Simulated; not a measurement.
Reactions of CH6S2Si, SMILES `C[SiH](S)S`.

Isolated molecules relaxed with PBE0-D4/def2-TZVP; ΔE leaves out vibrations. CCSD(T)/CBS is the MP2 limit (def2-TZVPP, def2-QZVPP) plus CCSD(T) − MP2 in def2-TZVPP, frozen cores. This one scheme is used for every species. DFT in def2-TZVPP. Triplets are unrestricted, without spin–orbit coupling. For Ti outer-core shells are correlated without core-valence functions, which leaves a few kJ/mol of doubt a bond. Scalar relativity is left out up to krypton. One conformer a species, not always the lowest.

| reaction | r2SCAN-D4 (kJ/mol) | PBE-D4 (kJ/mol) | CCSD(T)/CBS(def2) (kJ/mol) |
| --- | --- | --- | --- |
| `C[SiH](S)S` → `[CH2]` (triplet) + `S[SiH2]S` | 470 | 497 | 490 |
| `C[SiH](S)S` → CH₃SH + `[SiH]S` | 302 | 281 | 289 |
| `C[SiH](S)S` + HCl → `S[SiH](S)Cl` + CH₄ | -97 | -93 | -94 |
| `C[SiH](S)S` + `[SiH3]C#CS` → `S[SiH](S)S` + `CC#C[SiH3]` | -72 | -71 | -76 |
| `C[SiH](S)S` + NH₃ → `C[SiH](N)S` + H₂S | 14 | 20 | 11 |
| `C[SiH](S)S` + `[OH][Ti]([SH])([Cl])[Cl]` → `C[O][Ti]([SH])([Cl])[Cl]` + `S[SiH2]S` | 86 | 83 | 84 |
| `C[SiH](S)S` + H₂O → `C[SiH](O)S` + H₂S | -39 | -29 | -36 |
| `C[SiH](S)S` + H–F → `C[SiH](F)S` + H₂S | -80 | -67 | -76 |
| `C[SiH](S)S` → CH₄ + `S[Si]S` | 134 | 115 | 129 |
| `C[SiH](S)S` + H₂S → `S[SiH](S)S` + CH₄ | -63 | -64 | -60 |

Largest T1 diagnostic: 0.026, for `[OH][Ti]([SH])([Cl])[Cl]`, so its coupled-cluster energy is less sure.

Wall times of runs on species here (2 to 11 atoms): PBE-D4/def2-TZVPP single point (21 runs), 0.2 to 4.8 s each on 2 to 4 threads, plus one NVIDIA H100 GPU for one of the runs; PBE0-D4/def2-TZVP vibrational analysis (18 runs), 0.8 s to 4 min each on 2 to 4 threads. They ran on various AMD EPYC, Arm Neoverse and Intel Xeon processors (where recorded). Some hosts and some GPUs were shared with other jobs. The program was a development build.
